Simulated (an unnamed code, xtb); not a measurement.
PBE against PBE0 for C4H11Ge (SMILES [CH2]C(C)[CH2][GeH3]), multiplicity 2. Each level is taken at its own relaxed geometries (xtb for GFN2-xTB; the unnamed code for the rest; where no basis is named, def2-TZVP; DFT functionals carry a dispersion term only where D3 is named).

The structure compared is the lowest at PBE0 among those that both levels reach and that pass the checks made (modes over 15 cm⁻¹, clear bonding, no singlet with degenerate open orbitals and, where defined, T1 under 0.022 for singlets or 0.03 for open shells and <S²> within 0.1 of the pure value). Its geometry at PBE:

```xyz
16

C     -1.2795    -0.8607    -1.5327
C     -0.3030    -0.0306    -0.7719
C     -0.9224     1.2967    -0.3190
C      0.2510    -0.8521     0.4267
Ge     1.7324     0.0056     1.4323
H     -2.3484    -0.7950    -1.3212
H     -0.9384    -1.6641    -2.1869
H      0.5562     0.1919    -1.4329
H     -1.3053     1.8633    -1.1794
H     -1.7641     1.1162     0.3686
H     -0.1931     1.9308     0.2062
H     -0.5627    -1.0759     1.1350
H      0.6349    -1.8203     0.0704
H      2.4331    -1.0463     2.3294
H      2.7738     0.5807     0.4367
H      1.2353     1.1597     2.3387
```
Charge 0, spin multiplicity 2.

```json
[
 {"quantity": "[CH2][C@@H](C)[CH2][GeH3] (C1) above [CH2][C@@H](C)[CH2][GeH3] (C1) [another conformation, C–C–C–Ge torsions 59/68° against 62/173°] (kcal/mol)", "GFN2-xTB": "-0.4", "PBE": "0.4", "PBE0": "[?]"},
 {"quantity": "[CH2][C@@H](C)[CH2][GeH3] (C1) above [CH2][C@@H](C)[CH2][GeH3] (C1) [another conformation, C–C–C–H torsions 40/56/59/61° against 27/53/56/60°] (kcal/mol)", "GFN2-xTB": "-0.5", "PBE": "0.3", "PBE0": "[?]"},
 {"quantity": "mean C–C bond (Å)", "GFN2-xTB": "1.515", "PBE": "1.526", "PBE0": "[?]"},
 {"quantity": "mean C–Ge bond (Å)", "GFN2-xTB": "1.976", "PBE": "1.985", "PBE0": "[?]"},
 {"quantity": "mean C–H bond (Å)", "GFN2-xTB": "1.087", "PBE": "1.099", "PBE0": "[?]"},
 {"quantity": "mean Ge–H bond (Å)", "GFN2-xTB": "1.496", "PBE": "1.550", "PBE0": "[?]"},
 {"quantity": "highest mode (cm⁻¹)", "GFN2-xTB": "3167", "PBE": "3170", "PBE0": "[?]"},
 {"quantity": "harmonic zero-point energy (kcal/mol)", "GFN2-xTB": "79.63", "PBE": "79.10", "PBE0": "[?]"}
]
```

Task: Estimate the withheld PBE0 values from the levels shown.

Result: 
- [CH2][C@@H](C)[CH2][GeH3] (C1) above [CH2][C@@H](C)[CH2][GeH3] (C1) [another conformation, C–C–C–Ge torsions 59/68° against 62/173°] (kcal/mol), PBE0: 0.3
- [CH2][C@@H](C)[CH2][GeH3] (C1) above [CH2][C@@H](C)[CH2][GeH3] (C1) [another conformation, C–C–C–H torsions 40/56/59/61° against 27/53/56/60°] (kcal/mol), PBE0: 0.1
- mean C–C bond (Å), PBE0: 1.517
- mean C–Ge bond (Å), PBE0: 1.967
- mean C–H bond (Å), PBE0: 1.092
- mean Ge–H bond (Å), PBE0: 1.540
- highest mode (cm⁻¹), PBE0: 3256
- harmonic zero-point energy (kcal/mol), PBE0: 81.60

PBE − PBE0: [CH2][C@@H](C)[CH2][GeH3] (C1) above [CH2][C@@H](C)[CH2][GeH3] (C1) [another conformation, C–C–C–Ge torsions 59/68° against 62/173°] (kcal/mol) +0.1; [CH2][C@@H](C)[CH2][GeH3] (C1) above [CH2][C@@H](C)[CH2][GeH3] (C1) [another conformation, C–C–C–H torsions 40/56/59/61° against 27/53/56/60°] (kcal/mol) +0.1; mean C–C bond (Å) +0.009; mean C–Ge bond (Å) +0.018; mean C–H bond (Å) +0.007; mean Ge–H bond (Å) +0.010; highest mode (cm⁻¹) -85; harmonic zero-point energy (kcal/mol) -2.50.

Energy differences are electronic, without zero-point terms. The ab initio and DFT runs are unrestricted. Only some starts were tried; other isomers or loose complexes may lie lower. Modes are matched by rank, not by symmetry. 

PBE0 is itself an approximate functional, so these are differences between two approximations. Differences are taken before rounding.
Like structures have the same bonds, angles within 12° and torsions within 30°; open shells and d-metal species must also agree within 0.045 Å and 12 % in the top mode, and such a diatomic may not be both longer by over 0.015 Å and stiffer by over 3 % at one level, to screen out the grossest mismatches of electronic state.
GFN2-xTB: This xTB method has no spin polarisation; the multiplicity only sets the occupations.
Bonds are judged by distance (1.2 times the sum of covalent radii, 1.32 for bridging hydrogen, 1.5 where pieces are held stiffly; atoms across a flat four-ring of two O, N, S or halogen bridges, and doubly bridged s-block atoms, are not joined).
